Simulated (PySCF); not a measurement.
Compound: Si(NCO)Me3, C4H9NOSi.
Cartesian coordinates in Å at the PBE0-D3(BJ)/def2-SVP level; atoms count from 1:
```
atom  x, y, z in Å
Si1   -0.0040   -0.0028   -0.0557
N2     0.0234   -0.0042    1.6854
C3     0.0456   -0.0036    2.8801
O4     0.0676   -0.0032    4.0512
C5     1.7715    0.0368   -0.6448
H6     1.8190    0.0467   -1.7454
H7     2.3230   -0.8465   -0.2876
H8     2.2890    0.9345   -0.2728
C9    -0.9371    1.5237   -0.6042
H10   -0.9846    1.5772   -1.7035
H11   -0.4441    2.4379   -0.2394
H12   -1.9681    1.5157   -0.2182
C13   -0.8718   -1.5662   -0.6071
H14   -1.9017   -1.6005   -0.2194
H15   -0.3417   -2.4605   -0.2454
H16   -0.9206   -1.6187   -1.7066
```

The closed-shell ground state was solved at several levels (PySCF, density fitting, gas phase, non-relativistic).

| level | basis functions | total energy (Eh) | HOMO (eV) | LUMO (eV) | gap (eV) | dipole (D) |
| --- | --- | --- | --- | --- | --- | --- |
| CAM-B3LYP/def2-SVPD | 219 | -576.9755 | -9.55 | 0.82 | 10.37 | 3.34 |
| PBE0/pcSseg-1 | 171 | -576.9040 | -8.15 | 1.03 | 9.18 | 3.20 |

Q: What might B3LYP/pcSseg-1 (171 basis functions) give for the same quantities?

A: Total energy -577.3933 Eh, HOMO -7.91 eV, LUMO 0.69 eV, gap 8.60 eV, dipole 3.17 D.

Q: Over all these levels, which gives the widest orbital gap and which the narrowest?

A: CAM-B3LYP/def2-SVPD (range-separated hybrid) has the widest, 10.37 eV, and B3LYP/pcSseg-1 (global hybrid, 20 % exact exchange) the narrowest, 8.60 eV. Functional and basis both differ between the two, so the spread mixes both effects.

Q: How far do the dipole and the HOMO energy spread over the levels?

A: The dipole runs from 3.17 to 3.34 D (mean 3.24 D) and the HOMO from -9.55 to -7.91 eV.

Wall-clock times with 16 atoms in the input: B3LYP/pcSseg-1 NMR shielding, 49 s; PBE0/pcSseg-1 NMR shielding, 72 s; TDDFT CAM-B3LYP/def2-SVPD, 2 min. They ran on one thread of Intel Xeon at 2.5 GHz. This isn't a like-for-like benchmark. The hosts were shared, so the times are rough.
